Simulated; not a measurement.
`[SiH3][SiH]1NCS1` + `C=N[SiH](N)O` → `C=N[SiH](N)[SiH3]` + `O[SiH]1NCS1`  (redistribution)

Calculated with an electronic-structure code (gas phase, PBE0-D4/def2-TZVP geometries, no zero-point term in ΔE). CCSD(T)/CBS adds triple-zeta CCSD(T) − MP2 to the extrapolated MP2 energy (def2 sets, frozen cores). DFT in def2-TZVPP. B3LYP here is the variant with VWN-RPA as its local correlation; programs differ in this. Each species was taken in one conformer, which may not be the lowest.

| level | ΔE (kJ/mol) | difference from CCSD(T)/CBS |
| --- | --- | --- |
| PBE-D4 | -14.4 | -3.0 |
| r2SCAN-D4 | -12.5 | -1.1 |
| PBE0-D4 | -12.5 | -1.1 |
| B3LYP-D4 | -11.6 | -0.2 |
| ωB97X-V | -12.5 | -1.1 |
| B2PLYP | -12.8 | -1.4 |
| PBE | -14.9 | -3.5 |
| PBE0 | -13.0 | -1.6 |
| B3LYP | -12.6 | -1.2 |
| HF/def2-TZVPP | -7.4 | 4.0 |
| MP2/def2-TZVPP | -13.4 | -2.0 |
| SCS-MP2/def2-TZVPP | -12.2 | -0.8 |
| CCSD(T)/def2-TZVPP | -11.9 | -0.5 |
| MP2/def2-QZVPP | -13.1 | -1.7 |
| SCS-MP2/def2-QZVPP | -11.9 | -0.5 |
| CCSD/CBS(def2) | -10.5 | 0.9 |
| CCSD(T)/CBS | -11.4 | 0 |

Largest T1 diagnostic among the species: 0.013.

In def2-TZVPP, CCSD(T) changes the Hartree–Fock value by −4.5 kJ/mol (the triples alone add −0.9 kJ/mol) and MP2 changes it by −6.0 kJ/mol.

CCSD(T)/CBS has its own doubt, a few kJ/mol and more with outer-core shells, so smaller differences from it don't rank the levels.

Wall times of runs on species here (10 to 13 atoms): PBE-D4/def2-TZVPP single point (4 runs), 2.1 to 3.5 s each; r2SCAN-D4/def2-TZVPP single point (4 runs), 3.9 to 7 s each; MP2/def2-QZVPP single point (4 runs), 15 to 34 s each; CCSD(T)/def2-TZVPP single point (4 runs), 91 s to 4.3 min each. They ran on 4 threads of various Arm Neoverse and Intel Xeon processors. The hosts were shared, so the times are rough. The program was a development build.
